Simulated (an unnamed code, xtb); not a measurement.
## Ranking isomers of C7H14O

8 gas-phase structures of C7H14O, from a drawn sample of its isomers (lower ones may exist). Each was relaxed with GFN2-xTB; where two conformers were screened, the lower at r2SCAN-D4/def2-SVP is listed:

A. `C[C@@H]1CCC[C@@H](O)C1`, a singlet
B. `C[C@@H]1CCC[C@H](O)C1`, a singlet
C. `C[C@H]1CC[C@@H](O)CC1`, a singlet
D. `CCC(=O)C(C)(C)C`, a singlet
E. `C[C@H]1CC[C@H](O)CC1`, a singlet
F. `C[C@@H]1CCCCCO1`, a singlet
G. `CCCCC(=O)CC`, a singlet
H. `CCCC(=O)CCC`, a singlet

Problem. Make a reasoned guess at their ranking by r2SCAN-D4/def2-SVP single-point energy.

Solution. Calculated order at r2SCAN-D4/def2-SVP: C (0.0), A (0.1), E (0.2), B (0.2), D (3.4), H (4.6), G (5.8), F (11.1) kcal/mol. Less than 1 kcal/mol parts C and A; A and E; E and B, so the order within those pairs means little.

Energies above the lowest of each column, in kcal/mol; the last columns are at B3LYP-D3(BJ)/def2-SVP geometries and were run for some of them only (a dash: not run or not comparable):

| structure | GFN2-xTB | HF/STO-3G | r2SCAN-D4/def2-SVP | B3LYP-D3(BJ)/def2-SVP | PBE0-D4/def2-TZVP |
| --- | --- | --- | --- | --- | --- |
| C | 0.8 | 0.2 | 0.0 | 0.0 | 0.4 |
| A | 0.6 | 0.2 | 0.1 | 0.1 | 0.4 |
| E | 0.0 | 0.0 | 0.2 | 0.1 | 0.0 |
| B | 0.0 | 0.0 | 0.2 | 0.2 | 0.0 |
| D | 13.8 | 25.2 | 3.4 | 2.1 | 6.0 |
| H | 15.2 | 23.3 | 4.6 | 2.4 | 6.4 |
| G | 15.7 | 23.5 | 5.8 | 2.6 | 6.4 |
| F | 7.5 | 2.6 | 11.1 | – | – |

Every level run on E puts it lowest or level with the lowest. PBE0-D4/def2-TZVP orders those it was run on as E (0.0), B (0.0), C (0.4), A (0.4), D (6.0), G (6.4), H (6.4) kcal/mol. Less than 1 kcal/mol parts E and B; B and C; C and A; D and G; G and H, so the order within those pairs means little. Flexible structures stand in one conformer each, not always the lowest. Frequencies (GFN2-xTB) were run for A, B, C, D, E, G, H alone.

Over these structures GFN2-xTB departs from r2SCAN-D4/def2-SVP by 5.1 kcal/mol on average once a common shift is removed. The r2SCAN-D4/def2-SVP energy: about 1.7 s on a shared host (unnamed code).

Hardware used for the timed runs behind this: 4 threads of Intel Xeon Platinum 8488C (Sapphire Rapids). The machines were shared with other jobs. The unnamed code was a development build.
